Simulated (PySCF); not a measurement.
# Md⁹⁶⁺ (mendelevium, charge +96) across methods

[He] 2s2 2p1, 2P determinant. All numbers are calculated (PySCF 2.14, scalar relativity by spin-free X2C-1e, in an uncontracted even-tempered set (17 s from 91 bohr⁻², ratio 2.2; 13 p from 120 bohr⁻², ratio 2.2; 5 d from 430 bohr⁻², ratio 2.4; 5 f from 650 bohr⁻², ratio 2.4; 4 g from 970 bohr⁻², ratio 2.4)).

| method | E (hartree) | mean ε 2s α (eV) | mean ε 2s β (eV) | mean ε 2p α (eV) | Σ⟨r²⟩ (bohr²) | ⟨S²⟩ |
| --- | --- | --- | --- | --- | --- | --- |
| r2SCAN | -16388.44 | -40426.1 | -40365.1 | -35190.1 | 0.008128 | 0.750 |
| revPBE | -16392.34 | -40409.1 | -40355.6 | -35162.8 | 0.008128 | 0.750 |
| UHF | -16385.23401 | -40645.3 | -40546.1 | -35405.5 | 0.008128 | 0.750 |
| PBE | -16390.67 | -40407.3 | -40353.4 | -35162.1 | 0.008129 | 0.750 |
| LDA | -16372.89 | -40376.7 | -40319.7 | -35138.7 | 0.008137 | 0.750 |
| PBE0 | -16389.33 | -40467.1 | -40402.0 | -35223.2 | 0.008128 | 0.750 |
| M06-L | -16387.26 | -40420.3 | -40363.3 | -35187.3 | 0.008126 | 0.750 |

Spin-orbit coupling, absent here, splits the open shell strongly.
